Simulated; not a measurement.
Br0.5+, 34.5 electrons, occupied as [Ar] 3d10 4s2 4p(up 3, down 1.5) (fractional occupations, a model configuration). All-electron calculation, non-relativistic Kohn-Sham, PBE, spin-polarised, spherical densities, point nucleus. Program: a radial shooting solver on a logarithmic mesh with Libxc functionals.

Unscreened Slater integrals over Kohn-Sham orbitals (cm^-1). They are taken over the spin-up orbitals.

\begin{tabular}{lr}
integral & value \\ \hline
F0(4p,4p) & 98213 \\
F2(4p,4p) & 51019 \\
F0(4p,4s) & 106510 \\
G1(4p,4s) & 70469 \\
F0(4p,3d) & 128910 \\
F2(4p,3d) & 25217 \\
G1(4p,3d) & 8277.7 \\
G3(4p,3d) & 7586.9 \\
F0(4s,4s) & 117500 \\
F0(4s,3d) & 150630 \\
G2(4s,3d) & 12129 \\
F0(3d,3d) & 342490 \\
F2(3d,3d) & 163820 \\
F4(3d,3d) & 103030 \\
\end{tabular}

Derived for the open shells (J is the average intra-shell exchange parameter used in DFT+U). 4p: J = F2/5 = 10200 cm^-1.

Timing: the run behind this took 0.12 s of wall time on one thread (processor not recorded).
